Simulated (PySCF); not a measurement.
Precursor series Mo OH-CH3. Gas-phase values, no solvent. One relaxed conformer stands for each flexible species; it need not be the lowest.

Level of theory: TPSSh-D3(BJ)/def2-TZVP // BP86-D3(BJ)/def2-SVP in PySCF. All candidates: neutral, multiplicity 1. 

HOMO–LUMO gap: 3.90 eV
LUMO: -4.01 eV
HOMO: -7.91 eV

Question: Name which member has these values.
A) [Mo(CH3)6]
B) [Mo(OH)5(CH3)]
C) [Mo(OH)6]
D) [Mo(OH)4(CH3)2]

Answer: C, [Mo(OH)6]. The others give [Mo(OH)5(CH3)]: 3.82 eV, -3.43 eV, -7.24 eV; [Mo(CH3)6]: 3.76 eV, -2.60 eV, -6.35 eV; [Mo(OH)4(CH3)2]: 3.20 eV, -3.57 eV, -6.78 eV
